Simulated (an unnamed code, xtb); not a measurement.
One start relaxed at several levels (xtb for GFN2-xTB, else the unnamed code in def2-TZVP; correlated levels with the program's default frozen cores; the unnamed code runs restricted): [BH(OH)]+, start shape: bent 90.

```xyz
4

B     -0.2269    -0.0147    -0.8132
H     -0.0215     1.1004    -0.8018
O      0.1514    -0.0990     0.6141
H      0.0970    -0.9869     1.0009
```
Charge +1, spin multiplicity 1.

Bonds are judged by distance (1.2 times the sum of covalent radii, 1.32 for bridging hydrogen, 1.5 where pieces are held stiffly; atoms across a flat four-ring of two O, N, S or halogen bridges, and doubly bridged s-block atoms, are not joined).

```csv
level,first stationary point,lowering from it (kcal/mol),final structure,point group,B–O bonds (Å),B–H bonds (Å),O–H bonds (Å),lowest mode (cm⁻¹),"rough cost (core-s, shared machine)"
GFN2-xTB,minimum,0.0,"same bonds, linear",C∞v,1.189,1.155,0.970,665,-
HF,minimum,0.0,"same bonds, linear",C∞v,1.203,1.165,0.950,152,7
r2SCAN0,minimum,0.0,"same bonds, linear",C∞v,1.209,1.169,0.962,200,30
MP2,minimum,0.0,"same bonds, linear",C∞v,1.219,1.171,0.971,220,30
CCSD(T),minimum,0.0,"same bonds, linear",C∞v,1.219,(withheld),(withheld),(withheld),100
```

Estimate the withheld CCSD(T) entries.


- CCSD(T), B–H bonds (Å): 1.174
- CCSD(T), O–H bonds (Å): 0.969
- CCSD(T), lowest mode (cm⁻¹): 201
